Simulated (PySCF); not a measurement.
Structure with atom numbers: `[CH3:1][O:2][C:3](=[O:4])[CH:5]1[CH2:6][CH2:7]1`. Each H is labelled by its parent atom. Ha(C6), Ha(C7) are cis to C3 on the ring; Hb(C6), Hb(C7) are trans to C3 on the ring.

GIAO shifts from PySCF on PBE0-D3(BJ)/def2-TZVP geometries (one conformer, non-relativistic, equivalent nuclei averaged), against TMS at the same level and in the same medium; PCM means IEF-PCM chloroform.

Measured (solution, not stated per compound (mostly CDCl3 or CCl4); Pretsch, Buehlmann, Badertscher, Structure Determination of Organic Compounds, 4th ed. (2009)): C5 12.2, C6/C7 7.7, H(C5) 1.61 ppm.

Q: Which unscaled values do B97-2/pcSseg-2, gas; WP04/pcSseg-2, PCM; wB97X-D/pcSseg-2, PCM give, and how close are they?

A: 
```
atoms  measured  B97-2/pcSseg-2, gas  WP04/pcSseg-2, PCM  wB97X-D/pcSseg-2, PCM
   C5      12.2                 14.8                18.9                   16.6
C6/C7       7.7                 11.6                14.9                   12.5
H(C5)      1.61                 1.53                1.74                   1.69
```

Mean absolute error for 13C: B97-2/pcSseg-2, gas 3.3, WP04/pcSseg-2, PCM 6.9, wB97X-D/pcSseg-2, PCM 4.6 ppm.

Mean absolute error for 1H: B97-2/pcSseg-2, gas 0.08, WP04/pcSseg-2, PCM 0.13, wB97X-D/pcSseg-2, PCM 0.08 ppm.

Wall-clock times with 15 atoms in the input: B97-2/pcSseg-2 NMR shielding, 63 s; WP04/pcSseg-2 NMR shielding, 69 s; wB97X-D/pcSseg-2 NMR shielding, 87 s. They ran on one thread of Arm Neoverse V2. This isn't a like-for-like benchmark. The hosts were shared with other jobs, which can slow a run.
